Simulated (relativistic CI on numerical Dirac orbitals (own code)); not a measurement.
Po LX: computed level list

These numbers are calculated, not measured: Dirac-Coulomb-Breit CI, separate exchange-only KLI orbitals for each configuration, model QED (radiative potential, 1s self-energy scaled to tabulated hydrogen-like ionisation energies), unscaled Slater integrals (own radial code, finite nucleus).

Configuration list (outside the closed core [Ne]): 3s2 3p6 3d7, 3s2 3p5 3d8, 3s2 3p4 3d9, 3s 3p6 3d8, 3p6 3d9, 3s 3p5 3d9, 3s2 3p6 3d6 4s, 3s2 3p6 3d6 4p, 3s2 3p4 3d8 4s, 3s2 3p6 3d6 4d, 3s2 3p4 3d8 4p, 3s2 3p5 3d7 4s, 3s2 3p6 3d6 4f, 3s2 3p4 3d8 4d, 3s 3p5 3d8 4s, 3s2 3p5 3d7 4p, 3s 3p5 3d8 4p, 3s2 3p6 3d5 4s2, 3s2 3p5 3d7 4d, 3s 3p5 3d8 4d, 3s 3p6 3d7 4s, 3s2 3p6 3d5 4s 4p, 3s2 3p5 3d7 4f, 3p6 3d8 4s, 3s2 3p6 3d6 5s, 3s2 3p6 3d5 4p2, 3s 3p6 3d7 4p, 3p6 3d8 4p, 3s2 3p6 3d6 5p, 3s2 3p5 3d6 4s2, 3s2 3p6 3d6 5d, 3p6 3d8 4d, 3s2 3p6 3d6 5f, 3s 3p6 3d6 4s2, 3s2 3p5 3d7 5s, 3s2 3p6 3d6 6s. Levels of other configurations are missing.

The lowest level is 3s2 3p6 3d7 4F_9/2, with 55 % of that term; Hund's rules for 3s2 3p6 3d7 give 4F with J = 9/2, in agreement.

| No. | Configuration | Term | J | E (10³ cm⁻¹) | % | jj configuration (%) |
| --- | --- | --- | --- | --- | --- | --- |
| 1 | 3s2 3p6 3d7 | 4F | 9/2 | 0.0 | 55 | 3d5/2^3 (99) |
| 2 | 3s2 3p6 3d7 | 2P | 3/2 | 125.3 | 49 | 3d5/2^3 (99) |
| 3 | 3s2 3p6 3d7 | 2D | 5/2 | 199.6 | 52 | 3d5/2^3 (99) |
| 4 | 3s2 3p6 3d7 | 4F | 7/2 | 990.4 | 82 | 3d3/2^3 3d5/2^4 (100) |
| 5 | 3s2 3p6 3d7 | 4F | 9/2 | 1050.1 | 39 | 3d3/2^3 3d5/2^4 (99) |
| 6 | 3s2 3p6 3d7 | 4P | 3/2 | 1088.8 | 37 | 3d3/2^3 3d5/2^4 (100) |
| 7 | 3s2 3p6 3d7 | 4P | 5/2 | 1111.5 | 55 | 3d3/2^3 3d5/2^4 (99) |
| 8 | 3s2 3p6 3d7 | 2P | 1/2 | 1119.9 | 51 | 3d3/2^3 3d5/2^4 (100) |
| 9 | 3s2 3p6 3d7 | 2H | 11/2 | 1128.9 | 100 | 3d3/2^3 3d5/2^4 (100) |
| 10 | 3s2 3p6 3d7 | 2F | 7/2 | 1204.1 | 59 | 3d3/2^3 3d5/2^4 (99) |
| 11 | 3s2 3p6 3d7 | 2F | 5/2 | 1242.7 | 59 | 3d3/2^3 3d5/2^4 (99) |
| 12 | 3s2 3p6 3d7 | 2D | 3/2 | 1424.6 | 89 | 3d3/2^3 3d5/2^4 (99) |
| 13 | 3s2 3p6 3d7 | 4F | 5/2 | 2046.7 | 67 | 3d3/2^2 3d5/2^5 (99) |
| 14 | 3s2 3p6 3d7 | 4P | 3/2 | 2089.5 | 37 | 3d3/2^2 3d5/2^5 (99) |
| 15 | 3s2 3p6 3d7 | 2H | 9/2 | 2128.0 | 56 | 3d3/2^2 3d5/2^5 (100) |
| 16 | 3s2 3p6 3d7 | 4P | 1/2 | 2142.6 | 51 | 3d3/2^2 3d5/2^5 (100) |
| 17 | 3s2 3p6 3d7 | 2G | 7/2 | 2154.6 | 46 | 3d3/2^2 3d5/2^5 (99) |
| 18 | 3s2 3p6 3d7 | 2D | 5/2 | 2399.4 | 66 | 3d3/2^2 3d5/2^5 (99) |
| 19 | 3s2 3p6 3d7 | 2D | 3/2 | 3164.7 | 50 | 3d3/2 3d5/2^6 (99) |
| 20 | 3p5 3d8(3F) | 4G° | 11/2 | 4280.1 | 88 | 3p3/2^3 3d5/2^4 (99) |
| 21 | 3p5 3d8(1D) | 2D° | 5/2 | 4393.3 | 56 | 3p3/2^3 3d5/2^4 (99) |
| 22 | 3p5 3d8(1D) | 2F° | 7/2 | 4406.2 | 54 | 3p3/2^3 3d5/2^4 (99) |
| 23 | 3p5 3d8(3F) | 4F° | 9/2 | 4463.2 | 57 | 3p3/2^3 3d5/2^4 (99) |
| 24 | 3p5 3d8(1D) | 2P° | 1/2 | 4579.7 | 53 | 3p3/2^3 3d5/2^4 (99) |
| 25 | 3p5 3d8(3F) | 4D° | 7/2 | 4711.0 | 45 | 3p3/2^3 3d5/2^4 (97) |
| 26 | 3p5 3d8(1S) | 2P° | 3/2 | 4719.8 | 57 | 3p3/2^3 3d5/2^4 (99) |
| 27 | 3p5 3d8(3F) | 2D° | 5/2 | 4736.7 | 56 | 3p3/2^3 3d5/2^4 (99) |
| 28 | 3p5 3d8(1S) | 2P° | 3/2 | 4819.8 | 43 | 3p3/2^3 3d5/2^4 (97) |
| 29 | 3p5 3d8(3F) | 4G° | 9/2 | 5348.7 | 65 | 3p3/2^3 3d3/2^3 3d5/2^5 (100) |
| 30 | 3p5 3d8(3F) | 4F° | 7/2 | 5402.3 | 33 | 3p3/2^3 3d3/2^3 3d5/2^5 (100) |
| 31 | 3p5 3d8(3P) | 4P° | 5/2 | 5512.3 | 50 | 3p3/2^3 3d3/2^3 3d5/2^5 (99) |
| 32 | 3p5 3d8(3F) | 2D° | 3/2 | 5519.0 | 46 | 3p3/2^3 3d3/2^3 3d5/2^5 (98) |
| 33 | 3p5 3d8(3F) | 4D° | 5/2 | 5519.0 | 47 | 3p3/2^3 3d3/2^3 3d5/2^5 (99) |
| 34 | 3p5 3d8(3P) | 2S° | 1/2 | 5530.9 | 34 | 3p3/2^3 3d3/2^3 3d5/2^5 (99) |
| 35 | 3p5 3d8(1G) | 2H° | 11/2 | 5547.6 | 88 | 3p3/2^3 3d3/2^3 3d5/2^5 (99) |
| 36 | 3p5 3d8(1G) | 2G° | 7/2 | 5584.2 | 51 | 3p3/2^3 3d3/2^3 3d5/2^5 (99) |
| 37 | 3p5 3d8(3P) | 4D° | 5/2 | 5661.6 | 37 | 3p3/2^3 3d3/2^3 3d5/2^5 (96) |
| 38 | 3p5 3d8(1G) | 2G° | 7/2 | 5707.2 | 35 | 3p3/2^3 3d3/2^3 3d5/2^5 (95) |
| 39 | 3p5 3d8(3P) | 4S° | 3/2 | 5717.6 | 42 | 3p3/2^3 3d3/2^3 3d5/2^5 (98) |
| 40 | 3p5 3d8(1G) | 2G° | 9/2 | 5731.1 | 62 | 3p3/2^3 3d3/2^3 3d5/2^5 (99) |
| 41 | 3p5 3d8(3P) | 2D° | 3/2 | 5823.8 | 54 | 3p3/2^3 3d3/2^3 3d5/2^5 (97) |
| 42 | 3p5 3d8(1G) | 2F° | 5/2 | 5853.2 | 75 | 3p3/2^3 3d3/2^3 3d5/2^5 (99) |
| 43 | 3p5 3d8(3P) | 2P° | 1/2 | 5855.8 | 61 | 3p3/2^3 3d3/2^3 3d5/2^5 (97) |
| 44 | 3p5 3d8(3F) | 4D° | 3/2 | 6542.1 | 30 | 3p3/2^3 3d3/2^2 3d5/2^6 (99) |
| 45 | 3p5 3d8(3F) | 2G° | 7/2 | 6622.9 | 37 | 3p3/2^3 3d3/2^2 3d5/2^6 (97) |

Energies count from the lowest computed level; ° marks odd parity. Percentages are summed over parent terms; the parents shown are those of the largest component, closed shells are left out there. Filled j subshells are mostly left out of the jj labels.

The mean weight of the leading LS term, summed over parents, in these 45 levels is 55 %, and that of the leading jj configuration (from the same eigenvectors) 99 %, so the LS labels are nominal.

At this charge energies of transitions that change n are usually good to better than 1 %, and those within a shell (Δn = 0) to a few per cent.

LS names give the leading component of a level, which can be under half, so a name can repeat, a term be missing and a line seem to break the LS rules.

Run time: the calculation behind this took 8.3 s of wall time on one thread (processor not recorded).
